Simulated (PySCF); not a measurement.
Compound: C₅H₁₀F₂SSi.
Atom-mapped SMILES: `[CH3:1][C:2]([F:3])([F:4])[Si@@H:5]([SH:6])[CH:7]1[CH2:8][CH2:9]1`

Probes without a nucleus sit at each ring's centroid and 1 Å off its mean plane on both sides; NICS is minus the shielding there, NICSzz its component along the normal. Level: GIAO PBE0/pcSseg-1 (PySCF, non-relativistic, gas phase) on the GFN2-xTB geometry, one conformer.

Ring bond lengths (Å), with Mayer bond orders in brackets: C7–C8 1.509 (0.95), C8–C9 1.487 (0.98), C9–C7 1.509 (0.96).

Question: Give the NICS values of each ring in ppm.

Answer: 
```tsv
ring	type	NICS(0)	NICS(1), two faces	NICS(1)zz, two faces	rms pucker (Å)	centre to ring atoms, mean (Å)
C7–C8–C9	3-membered carbocycle; formal bonds all single	-45.4	-8.2 / -9.7	-24.2 / -24.6	0.00	0.87
```

Question: What do they say, and how far can they be read as aromaticity?

Answer: 
- C7–C8–C9: mean NICS(1)zz -24.4 ppm, shielded. C7, C8, C9 have four or more neighbours; no verdict on aromaticity is drawn. NICS(0) lies 36 ppm below the mean NICS(1).

Hardware: one thread, Arm Neoverse V1 (aarch64), no GPU, shared host. Cost: 55 s (with the writing of density and orbital grids), 1.0 GiB resident at most. This is the whole shielding run at PBE0/pcSseg-1, SCF included.

The values belong to the conformer `[CH3:1][C:2]([F:3])([F:4])[Si@@H:5]([SH:6])[CH:7]1[CH2:8][CH2:9]1`: C1–C2–Si5–S6 68°, C2–Si5–C7–C8 168°, H–S6–Si5–C2 40°.
